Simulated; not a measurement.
Reaction (ligand exchange at the Si–C bond): `O[SiH2]C(F)Cl` + `O[SiH2]F` → `O[SiH2]O[SiH2]F` + `FCCl`

Computed with an electronic-structure code on PBE0-D4/def2-TZVP structures; ΔE is electronic, products minus reactants. CBS: MP2 limit from def2 TZ/QZ plus the TZ coupled-cluster correction, frozen cores. This one scheme is used for every species. Functionals use def2-TZVPP. B3LYP here is the variant with VWN-RPA as its local correlation; programs differ in this. One conformer a species, not always the lowest.

(1) Is it downhill or uphill in electronic energy at CCSD(T)/CBS, and by how much? (Estimate.)

(2) What do these levels give: r2SCAN-D4, PBE0-D4, B3LYP-D4, r2SCAN, PBE0, HF/def2-QZVPP? (An estimate is asked.)

Largest T1 diagnostic among the species: 0.012.

Answers

(1) Computed: Downhill: ΔE = -140.3 kJ/mol.

(2) Computed: r2SCAN-D4 -136.3, PBE0-D4 -132.4, B3LYP-D4 -140.0, r2SCAN -136.5, PBE0 -133.5, HF/def2-QZVPP -169.8 kJ/mol.

From PBE to PBE0 (25 % exact exchange), in def2-TZVPP and without D4, ΔE moves by −9.3 kJ/mol. In def2-TZVPP, CCSD(T) changes the Hartree–Fock value by +25.3 kJ/mol (the triples alone add +4.2 kJ/mol) and MP2 changes it by +23.6 kJ/mol.

Wall times of runs on species here (5 to 10 atoms): PBE0-D4/def2-TZVPP single point (4 runs), 0.6 to 3 s each; CCSD(T)/def2-TZVPP single point (4 runs), 2.4 s to 2.5 min each. They ran on 2 to 4 threads of Arm Neoverse V1 or Arm Neoverse V2 (where recorded). Some hosts were shared, so the times are rough. The program was a development build.
